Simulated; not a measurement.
Results of a calculation; reference values are marked as such.
Species: the flerovium ion Fl13+. Configuration: [Xe] 4f14 5d10 5f14 6s1 6p6 6d2 (not the ground configuration).

Level of theory: non-relativistic Kohn-Sham, PBE, spin-polarised, spherical densities, point nucleus; open shells are filled with parallel spins first (spin-orbit coupling, left out, can overturn this in heavy ions); relativity is left out, which matters for an element this heavy (a radial shooting solver on a logarithmic mesh with Libxc functionals).

Energy parts (Ry):
part                        energy
total                  -85296.9071
kinetic                 85284.2322
electron-nucleus      -200468.3133
Hartree                 31105.3679
exchange-correlation    -1218.1939

Orbitals (lengths in bohr, moments of r in powers of bohr; r(max) is where P^2 peaks):
\begin{tabular}{lrrrr}
orbital & occ. & eigenvalue (Ry) & r(max) & <r^4> \\ \hline
1s up & 1 & -11540.38 & 0.008801 & 1.380e-07 \\
1s down & 1 & -11540.37 & 0.008801 & 1.380e-07 \\
2s up & 1 & -2104.508 & 0.04735 & 0.00002087 \\
2s down & 1 & -2104.488 & 0.04735 & 0.00002087 \\
2p up & 3 & -2050.737 & 0.03655 & 0.00001278 \\
2p down & 3 & -2050.720 & 0.03655 & 0.00001278 \\
3s up & 1 & -582.3357 & 0.1263 & 0.0006284 \\
3s down & 1 & -582.3249 & 0.1263 & 0.0006284 \\
3p up & 3 & -554.7649 & 0.1178 & 0.0005337 \\
3p down & 3 & -554.7544 & 0.1178 & 0.0005337 \\
3d up & 5 & -503.2164 & 0.09105 & 0.0003261 \\
3d down & 5 & -503.2028 & 0.09105 & 0.0003261 \\
4s up & 1 & -177.4912 & 0.2681 & 0.01043 \\
4s down & 1 & -177.4755 & 0.2681 & 0.01043 \\
4p up & 3 & -163.8203 & 0.2634 & 0.01027 \\
4p down & 3 & -163.8038 & 0.2634 & 0.01027 \\
4d up & 5 & -138.0974 & 0.2492 & 0.009610 \\
4d down & 5 & -138.0790 & 0.2492 & 0.009608 \\
4f up & 7 & -101.7974 & 0.2036 & 0.007575 \\
4f down & 7 & -101.7802 & 0.2036 & 0.007573 \\
5s up & 1 & -56.04977 & 0.5216 & 0.1429 \\
5s down & 1 & -56.01693 & 0.5217 & 0.1426 \\
5p up & 3 & -49.98292 & 0.5286 & 0.1585 \\
5p down & 3 & -49.94881 & 0.5287 & 0.1581 \\
5d up & 5 & -38.90704 & 0.5428 & 0.2004 \\
5d down & 5 & -38.86767 & 0.5428 & 0.1993 \\
5f up & 7 & -24.54875 & 0.5695 & 0.3372 \\
5f down & 7 & -24.49053 & 0.5694 & 0.3318 \\
6s up & 1 & -21.52478 & 1.015 & 1.990 \\
6s down & 0 & -21.29306 & 1.011 & 1.983 \\
6p up & 3 & -19.23979 & 1.060 & 2.441 \\
6p down & 3 & -18.99983 & 1.057 & 2.443 \\
6d up & 2 & -15.29450 & 1.169 & 3.849 \\
6d down & 0 & -15.05235 & 1.167 & 3.901 \\
\end{tabular}

The highest occupied level is 6d up at -208.09 eV. The configuration is held as typed, so some empty levels lie below it. The electron density at the nucleus is 1.077e+06 e/bohr^3. Summed over all electrons, <r^2> = 28.25 bohr^2, which gives a Langevin (diamagnetic) susceptibility term of -22.4 x 10^-6 cm^3/mol. Virial ratio -V/T = 2.00015. The spin density at the nucleus is 299.9 e/bohr^3 (1s 0.4, 2s 0.0, 3s -0.1, 4s 0.0, 5s 0.4, 6s 299.2). Spin moment in Bohr magnetons: 3. The density falls to 0.001 e/bohr^3 at r = 2.41 bohr.

Timing: the calculation behind this took 0.26 s of wall time on one thread (processor not recorded).
